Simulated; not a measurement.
Reactions of H8NO2ScSi2 (`[NH2][Sc]([O][SiH3])[O][SiH3]`).

Isolated molecules relaxed with PBE0-D4/def2-TZVP; ΔE leaves out vibrations. CCSD(T)/CBS is the MP2 limit (def2-TZVPP, def2-QZVPP) plus CCSD(T) − MP2 in def2-TZVPP, frozen cores. This one scheme is used for every species. DFT in def2-TZVPP. B3LYP here is the variant with VWN-RPA as its local correlation; programs differ in this. For Ga, Sc, Se outer-core shells are correlated without core-valence functions, which leaves a few kJ/mol of doubt a bond. Scalar relativity is left out up to krypton. Each species was taken in one conformer, which may not be the lowest.

```tsv
reaction	B3LYP-D4 (kJ/mol)	ωB97M-V (kJ/mol)	PBE-D4 (kJ/mol)
`[NH2][Sc]([O][SiH3])[O][SiH3]` + `[OH][Al]([O][SiH3])[O][SiH3]` → `[SiH3][O][Al]([O][SiH3])[O][SiH3]` + `[NH2][Sc]([OH])[O][SiH3]`	2	2	5
`[NH2][Sc]([O][SiH3])[O][SiH3]` → `[NH2][Sc]([OH])[O][SiH3]` + `[SiH2]`	343	340	337
`[NH2][Sc]([O][SiH3])[O][SiH3]` + H₂O → `[NH2][Sc]([OH])[O][SiH3]` + silanol	27	24	24
`[NH2][Sc]([O][SiH3])[O][SiH3]` + `CC(=N)[SiH3]` → `C/C([SiH3])=N\[SiH3]` + `[NH2][Sc]([OH])[O][SiH3]`	81	84	74
`[NH2][Sc]([O][SiH3])[O][SiH3]` + `NC[SeH]` → `NC[Se][SiH3]` + `[NH2][Sc]([OH])[O][SiH3]`	43	39	26
`[NH2][Sc]([O][SiH3])[O][SiH3]` + `COB(O)O` → `COB(O)O[SiH3]` + `[NH2][Sc]([OH])[O][SiH3]`	34	33	33
`[NH2][Sc]([O][SiH3])[O][SiH3]` + `CSCS` → `CSCS[SiH3]` + `[NH2][Sc]([OH])[O][SiH3]`	53	50	36
`[NH2][Sc]([O][SiH3])[O][SiH3]` + `[SH][GaH2]` → `[SiH3][GaH][SH]` + `[NH2][Sc]([OH])[O][SiH3]`	87	89	65
`[NH2][Sc]([O][SiH3])[O][SiH3]` + HCl → `[SiH3][O][Sc]([Cl])[O][SiH3]` + NH₃	-117	-117	-113
`[NH2][Sc]([O][SiH3])[O][SiH3]` + H–F → `[F][Sc]([O][SiH3])[O][SiH3]` + NH₃	-125	-125	-124
```

Give the CCSD(T)/CBS values in the same order. (Best estimate.)

The calculation gave: 5, 349, 32, 89, 42, 37, 54, 89, -117, -116 kJ/mol.

Largest T1 diagnostic: 0.015, for `[F][Sc]([O][SiH3])[O][SiH3]`.

Wall-clock times of runs on species here (2 to 16 atoms): CCSD(T)/def2-QZVPP single point (5 runs), 0.75 to 10 s each on 2 threads; PBE0-D4/def2-TZVP vibrational analysis (20 runs), 0.8 s to 4.3 min each on 2 to 8 threads, plus one NVIDIA H100 GPU for 5 of the runs. They ran on various AMD EPYC, Arm Neoverse and Intel Xeon processors (where recorded). Some hosts and some GPUs were shared, so the times are rough. The program was a development build.
